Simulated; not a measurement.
Species: the hassium ion Hs5+. Configuration: [Rn] 5f14 6d3. Calculated with a radial shooting solver on a logarithmic mesh with Libxc functionals: scalar-relativistic Kohn-Sham, r2SCAN, spin-polarised, spherical densities, finite nucleus; open shells are filled with parallel spins first (spin-orbit coupling, left out, can overturn this in heavy ions); meta-GGA in the generalised Kohn-Sham scheme; Fermi nuclear charge, rms radius 5.97 fm (estimated from 0.836 A^(1/3) + 0.57 fm).

Radial electron density D(r) = 4 pi r^2 rho(r):

r (bohr)  D(r) (e/bohr)  spin D(r)
0.001532          82.42  -0.000475
0.002059          105.8  -0.000588
0.002769          130.2  -0.000694
0.003723          151.8  -0.000779
0.005005          165.2  -0.000852
0.006729          165.6  -0.000991
0.009047          154.1   -0.00138
0.01226           142.0   -0.00214
0.01648           149.9   -0.00242
0.02216           185.4    0.00168
0.0298            220.5     0.0196
0.04006           212.5     0.0620
0.05386           179.3      0.120
0.07242           193.2      0.133
0.09814           221.4     0.0423
0.1319            173.3    -0.0194
0.1774            151.3      0.142
0.2385            168.9      0.193
0.3207            104.8    -0.0106
0.4311            65.70      0.335
0.5796            65.97      0.377
0.7856            42.16     -0.137
1.056             23.24       1.06
1.42              11.32       2.50
1.909             3.642       1.84
2.567            0.6860      0.545
3.451           0.06156     0.0585
4.64           0.001725    0.00171

D(r) has 5 maxima, at r = 0.00587, 0.0331, 0.0958, 0.226, 0.522 bohr, and minima at 0.0131, 0.0588, 0.164, 0.435 bohr, inside which lie 1.78, 10.61, 30.33, 62.72 electrons.

The calculation behind this took 0.39 s of wall time on one thread (processor not recorded).
